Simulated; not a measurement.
Computed with an electronic-structure code on PBE0-D4/def2-TZVP structures; ΔE is electronic, products minus reactants. CCSD(T)/CBS adds triple-zeta CCSD(T) − MP2 to the extrapolated MP2 energy (def2 sets, frozen cores). Functionals use def2-TZVPP. B3LYP here is the variant with VWN-RPA as its local correlation; programs differ in this. Each species was taken in one conformer, which may not be the lowest.

`C[C@@H]1[AlH][Si@H]1[SiH3]` + `NCN` → `C[CH]1[AlH][SiH2]1` + `NCN[SiH3]`  (formal exchange of groups at the Si–Si bond)

| level | ΔE (kcal/mol) | difference from CCSD(T)/CBS |
| --- | --- | --- |
| PBE-D4 | -2.7 | 4.2 |
| PBE0-D4 | -4.1 | 2.8 |
| B3LYP-D4 | -7.1 | -0.2 |
| ωB97X-V | -7.2 | -0.3 |
| B2PLYP | -7.8 | -0.9 |
| r2SCAN | -5.6 | 1.3 |
| PBE0 | -4.2 | 2.7 |
| HF/def2-TZVPP | -11.3 | -4.4 |
| MP2/def2-TZVPP | -8.2 | -1.3 |
| SCS-MP2/def2-TZVPP | -9.1 | -2.2 |
| CCSD/def2-TZVPP | -7.6 | -0.7 |
| CCSD(T)/def2-TZVPP | -6.8 | 0.1 |
| MP2/def2-QZVPP | -8.4 | -1.5 |
| SCS-MP2/def2-QZVPP | -9.2 | -2.3 |
| HF/CBS(def2) | -11.7 | -4.8 |
| MP2/CBS(def2) | -8.4 | -1.5 |
| CCSD(T)/CBS | -6.9 | 0 |

Largest T1 diagnostic among the species: 0.013.

From PBE to PBE0 (25 % exact exchange), in def2-TZVPP and without D4, ΔE moves by −1.4 kcal/mol. In def2-TZVPP, CCSD(T) changes the Hartree–Fock value by +4.5 kcal/mol (the triples alone add +0.8 kcal/mol) and MP2 changes it by +3.1 kcal/mol.

CCSD(T)/CBS has its own doubt, a few kJ/mol and more with outer-core shells, so smaller differences from it don't rank the levels.

Wall times of runs on species here (9 to 14 atoms): PBE-D4/def2-TZVPP single point (4 runs), 1.9 to 4.3 s each; B3LYP-D4/def2-TZVPP single point (4 runs), 2.6 to 7.5 s each; PBE0-D4/def2-TZVP relaxation (4 runs), 14 to 41 s each; CCSD(T)/def2-TZVPP single point (4 runs), 33 s to 8.5 min each. They ran on 2 to 4 threads of various Arm Neoverse and Intel Xeon processors. The hosts were shared with other jobs. The program was a development build.
